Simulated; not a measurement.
Reactions of BrH5N2OSi (`N[Si](N)(O)Br`).

Isolated molecules relaxed with PBE0-D4/def2-TZVP; ΔE leaves out vibrations. CCSD(T)/CBS adds triple-zeta CCSD(T) − MP2 to the extrapolated MP2 energy (def2 sets, frozen cores). This one scheme is used for every species. DFT in def2-TZVPP. B3LYP here is the variant with VWN-RPA as its local correlation; programs differ in this. For Br outer-core shells are correlated without core-valence functions, which leaves a few kJ/mol of doubt a bond. Scalar relativity is left out up to krypton. One conformer a species, not always the lowest.

```csv
reaction,CCSD(T)/CBS(def2) (kcal/mol)
`N[Si](N)(O)Br` + `CC` → `CC[Si](N)(O)Br` + NH₃,?
`N[Si](N)(O)Br` → `NN` + `O[Si]Br`,110.0
`N[Si](N)(O)Br` + H₂O → `N[Si](N)(O)O` + HBr,-0.3
`N[Si](N)(O)Br` + NH₃ → `N[Si](N)(N)O` + HBr,10.7
`N[Si](N)(O)Br` + `O[SiH3]` → `N[Si](N)(O)O[SiH3]` + HBr,-6.1
```

(1) Fill in the missing values. (Estimate.)

Largest T1 diagnostic: 0.012, for `O[Si]Br`.

Results:

(1) Computed: `N[Si](N)(O)Br` + `CC` → `CC[Si](N)(O)Br` + NH₃: +17.1 kcal/mol.

Wall-clock times of runs on species here: PBE0-D4/def2-TZVP vibrational analysis (10 runs), 0.8 s to 2.8 min each. They ran on 2 to 4 threads of AMD EPYC 7R13 or Arm Neoverse V1 (where recorded). Some shared hosts; development build.
